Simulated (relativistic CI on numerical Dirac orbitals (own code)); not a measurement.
**Electric-dipole lines of Cf XCI**

Calculated at this level of theory: Dirac-Coulomb-Breit CI, orbitals from a KLI potential per configuration, a model potential for QED, unscaled Slater integrals (own radial code, finite nucleus).

Configuration list (outside the closed core 1s2): 2s2 2p4, 2s 2p5, 2p6, 2s2 2p3 3s, 2s2 2p3 3p, 2s2 2p3 3d, 2p5 3s, 2p5 3p, 2p5 3d, 2s 2p4 3s, 2s 2p4 3p, 2s 2p4 3d, 2s2 2p3 4s, 2s2 2p3 4p, 2s2 2p3 4d, 2s2 2p3 4f. Levels of other configurations are missing.

```
λ vac (Å)                  Lower                   Upper   A (s⁻¹)  E lower (Ry)  E upper (Ry)
   0.5438       2s2 2p4 3P_2 [1]  2s2 2p3 4d 3D°_3 [101]  2.89e+15          0.00       1675.83
   0.5522       2s2 2p4 3P_1 [3]  2s2 2p3 3d 3D°_2 [182]  2.31e+15        398.61       2048.71
   0.5525       2s2 2p4 3P_1 [3]  2s2 2p3 3d 3D°_1 [181]  3.97e+15        398.61       2047.91
   0.5530       2s2 2p4 1D_2 [4]  2s2 2p3 3d 3F°_3 [180]  4.63e+15        399.75       2047.54
   0.5549       2s2 2p4 3P_2 [1]   2s2 2p3 3d 3P°_1 [72]  6.25e+15          0.00       1642.34
   0.5550       2s2 2p4 3P_2 [1]   2s2 2p3 3d 3D°_2 [71]  5.97e+15          0.00       1641.78
   0.5551       2s2 2p4 1S_0 [2]   2s2 2p3 3d 3D°_1 [74]  6.18e+15          6.98       1648.64
   0.5552       2s2 2p4 3P_2 [1]   2s2 2p3 3d 3F°_3 [70]  5.34e+15          0.00       1641.36
   0.5853       2s2 2p4 1D_2 [4]   2s 2p4 3p 3D°_3 [153]  1.79e+15        399.75       1956.54
   0.5870       2s2 2p4 3P_2 [1]    2s 2p4 3p 3D°_3 [44]  1.84e+15          0.00       1552.44
   0.7153       2s2 2p4 3P_1 [3]   2s2 2p3 3d 3P°_2 [97]  1.39e+15        398.61       1672.61
   0.7158       2s2 2p4 1D_2 [4]   2s2 2p3 3d 3F°_3 [98]  3.21e+15        399.75       1672.91
   0.7163       2s 2p5 3P°_2 [5]    2s 2p4 3d 3D_3 [135]  4.07e+15        446.45       1718.61
   0.7178       2s2 2p4 3P_1 [3]   2s2 2p3 3d 3S°_1 [92]  3.59e+15        398.61       1668.10
   0.7180       2s2 2p4 1D_2 [4]   2s2 2p3 3d 1F°_3 [94]  4.98e+15        399.75       1668.90
   0.7181       2s2 2p4 1D_2 [4]   2s2 2p3 3d 1D°_2 [93]  6.26e+15        399.75       1668.81
   0.7181       2s2 2p4 3P_1 [3]   2s2 2p3 3d 3D°_2 [89]  5.87e+15        398.61       1667.57
   0.7186       2s2 2p4 3P_2 [1]   2s2 2p3 3d 3D°_3 [25]  7.54e+15          0.00       1268.06
   0.7195       2s2 2p4 3P_2 [1]   2s2 2p3 3d 3D°_2 [24]  3.34e+15          0.00       1266.60
   0.7202       2s 2p5 1P°_1 [6]    2s 2p4 3d 1D_2 [138]  7.42e+15        456.04       1721.33
   0.7210       2s 2p5 1P°_1 [6]    2s 2p4 3d 1P_1 [137]  5.08e+15        456.04       1719.87
   0.7212       2s 2p5 3P°_2 [5]    2s 2p4 3d 3P_2 [132]  6.12e+15        446.45       1709.94
   0.7217       2s2 2p4 1S_0 [2]   2s2 2p3 3d 1P°_1 [26]  4.68e+15          6.98       1269.64
   0.7219       2s 2p5 3P°_2 [5]    2s 2p4 3d 3P_1 [131]  3.04e+15        446.45       1708.75
   0.7220       2s 2p5 3P°_2 [5]    2s 2p4 3d 3D_3 [130]  4.44e+15        446.45       1708.67
   1.9982       2s2 2p4 3P_2 [1]        2s 2p5 1P°_1 [6]  3.32e+14          0.00        456.04
   2.0086  2s2 2p3 3s 3P°_2 [11]     2s 2p4 3s 3P_2 [43]  3.16e+14       1098.14       1551.82
   2.0138  2s2 2p3 3d 3F°_4 [23]    2s 2p4 3d 3F_4 [133]  2.98e+14       1265.33       1717.84
   2.0148   2s2 2p3 3p 3D_3 [15]   2s 2p4 3p 3D°_3 [108]  3.02e+14       1227.65       1679.94
   2.0154  2s2 2p3 3d 3F°_3 [20]    2s 2p4 3d 3F_3 [123]  3.67e+14       1240.76       1692.91
   2.0156   2s2 2p3 3p 3D_2 [13]    2s 2p4 3p 3D°_2 [49]  3.50e+14       1112.58       1564.68
   2.0223       2s2 2p4 1D_2 [4]        2s 2p5 3P°_1 [9]  3.26e+14        399.75        850.36
   2.0378   2s2 2p3 3p 3D_3 [15]   2s2 2p3 4d 3F°_4 [99]  4.83e+14       1227.65       1674.82
   2.0411       2s2 2p4 3P_2 [1]        2s 2p5 3P°_2 [5]  1.88e+14          0.00        446.45
   2.0485   2s2 2p3 3p 3P_2 [17]  2s2 2p3 4d 3D°_3 [101]  3.82e+14       1230.98       1675.83
   2.0858  2s2 2p3 3d 3D°_2 [19]   2s2 2p3 4f 3F_3 [103]  6.28e+14       1240.04       1676.93
   2.0880  2s2 2p3 3d 3F°_3 [20]   2s2 2p3 4f 3G_4 [104]  7.59e+14       1240.76       1677.19
   2.0904  2s2 2p3 3d 3D°_1 [21]   2s2 2p3 4f 3F_2 [105]  5.00e+14       1241.29       1677.21
   2.1853  2s2 2p3 3d 3F°_4 [23]   2s2 2p3 4f 3G_5 [118]  9.35e+14       1265.33       1682.33
   2.1921  2s2 2p3 3d 3D°_2 [24]   2s2 2p3 4f 3F_3 [117]  7.30e+14       1266.60       1682.31
   2.1998  2s2 2p3 3d 3D°_3 [25]   2s2 2p3 4f 3F_4 [116]  7.74e+14       1268.06       1682.31
   2.2060  2s2 2p3 3d 1P°_1 [26]   2s2 2p3 4f 1D_2 [119]  7.23e+14       1269.64       1682.73
   7.0366  2s2 2p3 3s 3P°_2 [11]    2s2 2p3 3p 3D_3 [15]  2.94e+13       1098.14       1227.65
   7.0390  2s2 2p3 3s 3D°_3 [29]    2s2 2p3 3p 3F_4 [59]  2.93e+13       1497.36       1626.82
   7.1092   2s2 2p3 3p 3D_2 [13]   2s2 2p3 3d 3F°_3 [20]  2.02e+13       1112.58       1240.76
```

Terms are leading LS components. Brackets give the number of a level in order of energy, since labels repeat. The list gives strong lines, with weight on those to low levels, without lines whose two gauges differ by over a factor of 2.5, among the lowest 200 of 342 levels, so that lines to higher ones, which can be the strongest, are missing. Levels whose partners in the same complex of configurations lie outside the list can be far off, and so can their lines. Rates are taken at the computed energies, electric ones in the length gauge.

At this charge energies of transitions that change n are usually good to better than 1 %, and those within a shell (Δn = 0) to a few per cent.

LS names give the leading component of a level, which can be under half, so a name can repeat, a term be missing and a line seem to break the LS rules.

Run time: the run behind this took 1.1 s on one thread (processor not recorded).
